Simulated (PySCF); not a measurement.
# How methods differ on the ionisation energy of No⁷⁸⁺

No⁷⁸⁺ [Ar] 3d6 (5D) → No⁷⁹⁺ [Ar] 3d5 (6S), as a difference of total energies. Computed with PySCF 2.14 in an even-tempered Gaussian basis (16 s from 28 bohr⁻², ratio 2.5; 10 p from 37 bohr⁻², ratio 2.5; 7 d from 37 bohr⁻², ratio 2.5; 4 f from 140 bohr⁻², ratio 2.7; 3 g from 200 bohr⁻², ratio 2.7), with no relativity, point nucleus. Correlated levels: outer shells: [Ne] frozen; virtual orbitals above 40 to 60 times the deepest correlated orbital energy dropped. The calculations carry no spin-orbit coupling.

```
                method  ionisation energy (eV)
                   UHF                 10457.2
                   LDA                 10458.2
                   PBE                 10460.7
                  PBE0                 10460.4
                r2SCAN                 10461.8
                  TPSS                 10459.6
                B2PLYP                 10459.9
    MP2 (outer shells)                 10458.0
SCS-MP2 (outer shells)                 10458.5
```

Spin-orbit coupling is strong in these open shells (close to jj coupling). The scalar numbers leave it out and a first-order estimate fails, so it can dominate the gap to the real levels.

All relativistic terms are absent from these numbers, so their closeness to the reference says little about the methods.

For comparison: 10470 ± 120 eV (theoretical estimate listed by NIST; NIST Atomic Spectra Database, ionization energies).
